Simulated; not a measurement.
The xenon ion Xe2+, 52 electrons, occupied as [Kr] 4d10 5s2 5p4 (the NIST ground configuration). Calculated with a radial shooting solver on a logarithmic mesh with Libxc functionals: Dirac Kohn-Sham, BLYP, spin-unpolarised, spherical densities, finite nucleus; open shells fill j = l - 1/2 first; Fermi nuclear charge, rms radius 4.7859 fm.

Normalised radial functions P(r) = r R(r) (large component), r in bohr:

r           5p3/2
0.003661   0.0038
0.004262   0.0051
0.004922   0.0066
0.00573    0.0087
0.00667    0.0115
0.007765   0.0150
0.00904    0.0195
0.01052    0.0253
0.01225    0.0325
0.01426    0.0414
0.0166     0.0522
0.01933    0.0652
0.0225     0.0803
0.0262     0.0974
0.0305     0.1159
0.03551    0.1348
0.04133    0.1526
0.04812    0.1667
0.05602    0.1741
0.06521    0.1710
0.07592    0.1536
0.08838    0.1188
0.1029     0.0652
0.1188    -0.0012
0.1383    -0.0818
0.161     -0.1621
0.1875    -0.2262
0.2183    -0.2562
0.2541    -0.2366
0.2958    -0.1601
0.3444    -0.0327
0.4009     0.1236
0.4667     0.2730
0.5433     0.3738
0.6325     0.3904
0.7363     0.3049
0.8572     0.1261
0.9979    -0.1137
1.162     -0.3677
1.352     -0.5878
1.574     -0.7361
1.833     -0.7916
2.134     -0.7543
2.484     -0.6443
2.869     -0.5028
3.34      -0.3477
3.888     -0.2136
4.526     -0.1145
5.269     -0.0524
6.134     -0.0201
7.141     -0.0063
8.314     -0.0016
9.679     -0.0003
11.27     0.0000
13.12     0.0000

5p3/2: eigenvalue -25.869 eV, 3 radial nodes at r = 0.119, 0.356, 0.931 bohr, <r> = 2.13 bohr, 90 % of the charge inside 3.11 bohr.

The run behind this took 0.14 s of wall time on one thread (processor not recorded).
